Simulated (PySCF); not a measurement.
# Finite-field polarisability of Ba⁺ (barium, charge +1)

[Xe] 6s1, 2S determinant. Calculation: PySCF 2.14, in def2-TZVPPD with the def2 core potential (46 electrons) (6s4p3d1f, 40 functions); a scalar-relativistic core potential. Frozen: nothing. Energy changes in a uniform field (μhartree):

```csv
axis,F (au),HF,MP2,CCSD,CCSD(T)
x,0.0011,-98.999,-78.558,-84.384,-83.163
x,0.0022,-397.075,-314.583,-338.223,-333.284
```

Problem. Derive α along x at CCSD(T) from the two fields.

Solution. With ΔE = −αF²/2 − γF⁴/24, α = −(16 ΔE(F) − ΔE(2F))/(6F²) = 137.4 bohr³.

Problem. And the mean polarisability at each level?

Solution. HF 163.5, MP2 129.8, CCSD 139.4, CCSD(T) 137.4 bohr³.
